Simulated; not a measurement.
Fractional charge and spin in the 6s shell of fermium: the spin-up occupation runs from 0 to 1 and the spin-down occupation from 0 to 1; the fullest corner is Fm2+, [Xe] 4f14 5d10 5f(up 6, down 6) 6p6 6s(up 1, down 1). Calculated with a radial shooting solver on a logarithmic mesh with Libxc functionals: scalar-relativistic Kohn-Sham, r2SCAN, spin-polarised, spherical densities, finite nucleus; meta-GGA in the generalised Kohn-Sham scheme; Fermi nuclear charge, rms radius of each element as measured or else 0.836 A^(1/3) + 0.57 fm. Energy (eV) minus the two flat planes that join the four corners (they meet along the diagonal where the two added fractions sum to one electron); zero is where a piecewise linear energy would lie.

| down \ up | 0 | 0.5 | 1 |
|---|---|---|---|
| 0 | 0.000 | -1.797 | 0.000 |
| 0.5 | -1.797 | 0.387 | -1.688 |
| 1 | 0.000 | -1.688 | 0.000 |

Corners above the fullest one (they belong to Fm3+ and the next ion): (up 1, down 0) 82.442 eV, (up 0, down 1) 82.442 eV, (up 0, down 0) 180.39 eV. With half an added electron in each spin the energy lies 0.387 eV from the planes, and with half an added electron in spin up alone -1.797 eV. The planes are only a guide here: the flat-plane condition holds for ground states with one frontier orbital, while this shell lies below other occupied shells, so the corners above the fullest one are inner-hole states and not the ground states of those ions.

Time and hardware: 6 timed runs behind this took 0.42 to 0.43 s of wall time each (median 0.43 s), on one thread (processor not recorded).
